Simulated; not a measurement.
The cluster Ga2N2. Total charge 0; singlet. Geometry relaxed at PBE-D4/def2-SVP.

```xyz
4

Ga    0.9706   -0.4624   -1.6542
Ga   -0.8296   -1.3106    0.6756
N     0.2198    0.7493   -0.0023
N    -0.3608    1.0238    0.9809
```

At PBE0-D4/def2-TZVP a triplet of charge 0 lies 0.17 eV below the restricted singlet, each at its own geometry. The structure comes from a short search, and lower isomers may exist.

Q: Estimate the harmonic wavenumbers at RKS PBE-D4/def2-SVP (unscaled). Is this a minimum?

A: 111, 115, 200, 238, 379, 1837 cm⁻¹. Yes, no mode is imaginary beyond noise. Zero-point energy 17.2 kJ/mol. It took 23 s on 2 threads of Arm Neoverse V1 on a shared host.
